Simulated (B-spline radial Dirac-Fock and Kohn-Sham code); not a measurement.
## Total and shell-resolved photoionisation of Be²⁺

System: beryllium as Be²⁺, 1s2.

Method: Dirac-Hartree-Slater photoionisation with all multipoles and Dirac-Fock thresholds. Computed with a radial atomic solver.

Computed thresholds (eV): K 152.7.

```
photon energy (eV)  total (b)  K (%)
               261     343400  100.0
               289     263300  100.0
               399     111800  100.0
               480      67590  100.0
              1400       3124  100.0
              1580       2168  100.0
              2100      904.4  100.0
              3160      248.1  100.0
              3350      205.6  100.0
              5380      44.19  100.0
              8110      11.61  100.0
             12300      2.954  100.0
             28100     0.1848  100.0
             38500    0.06409  100.0
             39200    0.06033  100.0
             41400    0.05021  100.0
             46000    0.03524  100.0
             50200    0.02626  100.0
             66200    0.01031  100.0
```

Question: With what power of the photon energy does the total fall between 50200 and 66200 eV?

Answer: As E^-3.38. The non-relativistic Born limit for an s electron far above threshold is E^-3.5; near threshold and at relativistic energies the fall is slower.

Run: 0.16 s of CPU time on 1 thread of Intel(R) Xeon(R) 6975P-C (shared host), peak memory 0.38 GiB.
